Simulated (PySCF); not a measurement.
# Two-component Hartree-Fock for Pu(69+) (plutonium, charge +69)

Start: [Ar] 3d7; 3d3/2 filled at m_j = -3/2, -1/2, +1/2, +3/2; 3d5/2 filled at m_j = +1/2, +3/2, +5/2. Calculated with PySCF 2.14 in an even-tempered Gaussian basis (15 s from 25 bohr⁻², ratio 2.8; 13 p from 32 bohr⁻², ratio 2.8; 8 d from 32 bohr⁻², ratio 2.8; 3 f from 110 bohr⁻², ratio 3): generalised Hartree-Fock with the X2C-1e Hamiltonian and a Gaussian nucleus; one run each with spin-orbit coupling (SO) switched off, then screened by Boettger's factors.

```csv
spinor shell,electrons,"ε, spin-free (eV)","ε, screened SO (eV)",weight of nominal j (screened SO),"rms radius, screened SO (bohr)"
1s1/2,2,-127616.0,-127522.1,1.000,0.0148
2s1/2,2,-28188.9,-28156.4,1.000,0.0596
2p1/2,2,-24175.9,-27362.0,1.000,0.0499
2p3/2,4,-24175.9,-23051.8,1.000,0.0595
3s1/2,2,-10489.6,-10479.8,1.000,0.149
3p1/2,2,-9340.1,-10151.7,1.000,0.141
3d3/2,4,-8462.2,-8587.0,0.999,0.135
3d5/2,3,-8462.2,-8368.7,0.999,0.140
```

Task: Where does 3p3/2 lie, and what is the 3p spin-orbit splitting (screened SO)?

Result: At -9044.1 eV, 1107.5 eV above 3p1/2.

```csv
quantity,spin-free,screened SO
E (hartree),-24691.11737,-24794.20556
M_J,9/2,9/2
⟨J²⟩,24.750,24.750
⟨L²⟩,12.000,16.704
⟨S²⟩,3.750,2.506
```

Each row is a mean over spinors that exchange with the open shell spreads.

Breit and QED terms are absent; they matter most for the inner s and p1/2 levels.

Densities and radii are taken from the X2C orbitals without a picture-change correction, which distorts them close to the nucleus.

Without spin-orbit coupling the j labels of p, d and f shells carry no meaning; the spin-free column gives the mean over the occupied spinors of each nl shell.

Of two timed runs behind this, the shorter took 6.5 s of wall time and the longer 15 s, on one thread of Arm Neoverse N1. The hosts were shared with other jobs. Work shared with other runs, such as the integrals, isn't counted.
